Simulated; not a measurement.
Gd3+, 61 electrons, occupied as [Kr] 4d10 4f7 5s2 5p5 5d1 (not the ground configuration).

All-electron calculation, scalar-relativistic Kohn-Sham, Wu-Cohen GGA, spin-polarised, spherical densities, point nucleus; open shells are filled with parallel spins first (spin-orbit coupling, left out, can overturn this in heavy ions). Program: a radial shooting solver on a logarithmic mesh with Libxc functionals.

Energy parts (hartree):
| part | energy |
|---|---|
| total | -11268.1745 |
| kinetic | 12100.6579 |
| electron-nucleus | -27428.6817 |
| Hartree | 4307.0992 |
| exchange-correlation | -247.2499 |

Orbitals (lengths in bohr, moments of r in powers of bohr; r(90%) holds 90 % of the orbital's charge):
| orbital | occ. | eigenvalue (hartree) | <r^2> | r(90%) |
|---|---|---|---|---|
| 1s up | 1 | -1842.151 | 0.0006549 | 0.0396 |
| 1s down | 1 | -1842.149 | 0.0006549 | 0.0396 |
| 2s up | 1 | -304.9925 | 0.01028 | 0.144 |
| 2s down | 1 | -304.9872 | 0.01028 | 0.144 |
| 2p up | 3 | -271.5477 | 0.008282 | 0.134 |
| 2p down | 3 | -271.5427 | 0.008281 | 0.134 |
| 3s up | 1 | -68.42038 | 0.06832 | 0.359 |
| 3s down | 1 | -68.31969 | 0.06820 | 0.358 |
| 3p up | 3 | -58.05948 | 0.06850 | 0.364 |
| 3p down | 3 | -57.95915 | 0.06836 | 0.363 |
| 3d up | 5 | -44.36354 | 0.05757 | 0.345 |
| 3d down | 5 | -44.28497 | 0.05740 | 0.344 |
| 4s up | 1 | -14.66963 | 0.3452 | 0.794 |
| 4s down | 1 | -14.43484 | 0.3452 | 0.794 |
| 4p up | 3 | -11.25449 | 0.3897 | 0.851 |
| 4p down | 3 | -11.02144 | 0.3899 | 0.851 |
| 4d up | 5 | -6.52949 | 0.4691 | 0.955 |
| 4d down | 5 | -6.29876 | 0.4703 | 0.957 |
| 4f up | 7 | -1.41338 | 0.8898 | 1.41 |
| 4f down | 0 | -1.19577 | 0.9590 | 1.47 |
| 5s up | 1 | -2.88809 | 1.926 | 1.88 |
| 5s down | 1 | -2.72360 | 1.973 | 1.90 |
| 5p up | 3 | -2.03098 | 2.552 | 2.18 |
| 5p down | 2 | -1.88777 | 2.647 | 2.23 |
| 5d up | 1 | -0.99199 | 4.915 | 3.10 |
| 5d down | 0 | -0.89291 | 5.368 | 3.25 |
| 6s up | 0 | -0.87137 | 10.30 | 4.31 |
| 6s down | 0 | -0.81275 | 10.80 | 4.41 |
| 6p up | 0 | -0.66603 | 14.42 | 5.10 |

The highest occupied level is 5d up at -26.993 eV. The configuration is held as typed, so some empty levels lie below it. The density falls to 0.001 e/bohr^3 at r = 3.45 bohr. Summed over all electrons, <r^2> = 36.91 bohr^2, which gives a Langevin (diamagnetic) susceptibility term of -29.2 x 10^-6 cm^3/mol. Spin moment in Bohr magnetons: 9.

Time and hardware: the run behind this took 0.39 s of wall time on one thread of Arm Neoverse N1. The host was shared with other jobs.
